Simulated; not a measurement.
C3H9OSi, charge +1, singlet, geometry from GFN2-xTB (a state made from the parent by changing its charge); BHLYP/def2-SVP run with an electronic-structure code.

The program was given this input:
Input:
```yaml
crystal:
  periodic: [false, false, false]
  atoms:
    - {symbol: C, position_ang: [2.19090176, -0.87142099, 0.22398018]}
    - {symbol: O, position_ang: [1.08955479, 0.01458566, 0.21356373]}
    - {symbol: Si, position_ang: [-0.45273702, 0.16136378, -0.04972448]}
    - {symbol: C, position_ang: [-0.92834794, 1.93863892, 0.29234479]}
    - {symbol: C, position_ang: [-1.51413006, -1.28016632, -0.61479733]}
    - {symbol: H, position_ang: [2.20341066, -1.48596167, -0.67462738]}
    - {symbol: H, position_ang: [2.13813902, -1.50946644, 1.10565763]}
    - {symbol: H, position_ang: [3.09467653, -0.26486022, 0.26786336]}
    - {symbol: H, position_ang: [-1.37996895, 2.40672912, -0.58092587]}
    - {symbol: H, position_ang: [-1.65873895, 2.00819984, 1.09705599]}
    - {symbol: H, position_ang: [-0.05426394, 2.52734936, 0.57817808]}
    - {symbol: H, position_ang: [-1.41579209, -2.13699941, 0.05622657]}
    - {symbol: H, position_ang: [-1.22447893, -1.62162649, -1.61135523]}
    - {symbol: H, position_ang: [-2.57164617, -1.02145209, -0.65960617]}
basis:
  gaussian:
    orbitals: def2-SVP
hamiltonian:
  xc: {name: BHLYP}
total_charge: 1
accuracy: high
```

It wrote (shortened):

```
Functional definition: BHLYP
2858 factors; integrals over basis functions are off by at most 2.1e-8 eV
mean field evaluation 1: about -13154.7667 eV, gradient 7.4e1 eV
mean field evaluation 2: about -13153.3578 eV, gradient 8.0e1 eV
mean field evaluation 4: about -13166.2282 eV, gradient 2.0e0 eV
mean field evaluation 8: about -13166.8399 eV, gradient 1.4e-1 eV
mean field evaluation 16: about -13166.8400 eV, gradient 7.8e-5 eV
mean field -13166.84004501 eV, -483.8724468493 hartree, gradient 1.7e-8 eV, S^2 0.000000; 0 other end points of the search recorded, 0 dependent functions left out
reference -13166.84007661 eV, -483.8724480106 hartree; 24, 24 occupied and 95, 95 virtual orbitals, 2858 factors
Total energy: -13166.84007661 eV, -483.8724480106 hartree
```
